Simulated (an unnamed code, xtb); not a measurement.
## Two structures of CH2GaLiSe+

We compare a, a doublet given by its coordinates, with b, a doublet given by its coordinates. Both are isolated ions in the gas phase, relaxed with B3LYP-D3(BJ)/def2-SVP.

a (Å):

```yaml
atoms:
  - { symbol: C, position_ang: [0.6500, -1.6003, -0.6482] }
  - { symbol: Ga, position_ang: [-1.2386, -1.5585, -0.4616] }
  - { symbol: Li, position_ang: [-4.5004, -1.5664, -2.2525] }
  - { symbol: Se, position_ang: [-3.4004, -1.5033, -0.1091] }
  - { symbol: H, position_ang: [1.1975, -2.5489, -0.6756] }
  - { symbol: H, position_ang: [1.2332, -0.6762, -0.7291] }
```

Close contacts (Å): C1–Ga2 1.90, Ga2–Se4 2.19, Li3–Se4 2.41, C1–H5 1.10, C1–H6 1.10.

b (Å):

```yaml
atoms:
  - { symbol: C, position_ang: [-1.6636, -1.1054, 2.2821] }
  - { symbol: Ga, position_ang: [-0.2066, -2.8557, 3.5239] }
  - { symbol: Li, position_ang: [0.7000, 1.3647, 2.2503] }
  - { symbol: Se, position_ang: [0.0608, -0.8739, 1.5713] }
  - { symbol: H, position_ang: [-2.1387, -0.3538, 2.9194] }
  - { symbol: H, position_ang: [-2.3236, -1.8236, 1.7829] }
```

Close contacts (Å): C1–Se4 1.88, Ga2–Se4 2.79, Li3–Se4 2.43, C1–H5 1.09, C1–H6 1.10.

Q: Estimate E(b) − E(a) at the level CCSD(T)/def2-SVP + ΔMP2/def2-TZVPP.

A: Calculated at CCSD(T)/def2-SVP + ΔMP2/def2-TZVPP: E(b) − E(a) = +5.8 kcal/mol, so structure a lies lower.

The same difference at several levels:

```
                             level               geometry  E(b) − E(a) (kcal/mol)  departure from the last row (kcal/mol)  job, with rough time for the two
             B3LYP-D3(BJ)/def2-SVP  B3LYP-D3(BJ)/def2-SVP                      −1.1                                    −6.9             optimisation, 2.5 min
                       HF/def2-SVP  B3LYP-D3(BJ)/def2-SVP                     +14.4                                    +8.7           part of the CCSD(T) run
                      MP2/def2-SVP  B3LYP-D3(BJ)/def2-SVP                     +13.9                                    +8.2           part of the CCSD(T) run
                  CCSD(T)/def2-SVP  B3LYP-D3(BJ)/def2-SVP                      +8.6                                    +2.9                      single point
CCSD(T)/def2-SVP + ΔMP2/def2-TZVPP  B3LYP-D3(BJ)/def2-SVP                      +5.8                                                        single point, 71 s
```

B3LYP-D3(BJ)/def2-SVP puts the two in the other order. The largest departure from CCSD(T)/def2-SVP + ΔMP2/def2-TZVPP is that of HF/def2-SVP, 8.7 kcal/mol. Levels run at GFN2-xTB geometries aren't shown. The last row adds to CCSD(T) the change of the MP2 difference between the two basis sets, here −2.9 kcal/mol.

With harmonic frequencies from B3LYP-D3(BJ)/def2-SVP (ideal gas, rigid rotor, one conformer each, 298.15 K, 1 atm): on the last row, ΔE + ΔZPE = +6.4 kcal/mol. A mode under 50 cm⁻¹ makes harmonic enthalpies and free energies unreliable, so none is given.

Open shells are spin-unrestricted. The correlated steps freeze 19 core orbitals; the filled d shell of Ga and Se is correlated; the last core shell of Li is correlated, in a basis made for valence electrons. Run with the unnamed code; the last row on 2 threads of Arm Neoverse V1 on a shared host.

Cost: 14 timed runs behind this (inputs of 6 atoms), on 2 threads of Arm Neoverse V1. The machines were shared, so the times are rough. The unnamed code was a development build.
